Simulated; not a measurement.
Reaction (formal exchange of groups at a C–C bond): `CCCC(C(C)=O)C(C)=O` + `CCCl` → `CCC(C)Cl` + `CC(=O)C(C)C(C)=O`

Computed with an electronic-structure code on PBE0-D4/def2-TZVP structures; ΔE is electronic, products minus reactants. CCSD(T)/CBS is the MP2 limit (def2-TZVPP, def2-QZVPP) plus CCSD(T) − MP2 in def2-TZVPP, frozen cores. Functionals use def2-TZVPP. One conformer a species, not always the lowest.

```
             level  ΔE (eV)
            PBE-D4    -0.15
           ωB97X-V    -0.14
           ωB97M-V    -0.14
    MP2/def2-TZVPP    -0.15
   CCSD/def2-TZVPP    -0.13
CCSD(T)/def2-TZVPP    -0.14
SCS-MP2/def2-QZVPP    -0.15
      HF/CBS(def2)    -0.14
```

**Question.** What does CCSD(T)/CBS give? (An estimate is asked.)

**Answer.** The program gave: -0.15 eV. The listed levels differ from it by 0.00, 0.01, 0.01, 0.00, 0.02, 0.01, 0.00, 0.01 eV.

Largest T1 diagnostic among the species: 0.014.

CCSD(T)/CBS has its own doubt, a few kJ/mol and more with outer-core shells, so smaller differences from it don't rank the levels.

Wall-clock times of runs on species here: PBE0-D4/def2-TZVP vibrational analysis (2 runs), 66 s to 3.1 min each. They ran on 2 to 4 threads of Arm Neoverse V1 or Arm Neoverse V2. Shared hosts; development build.
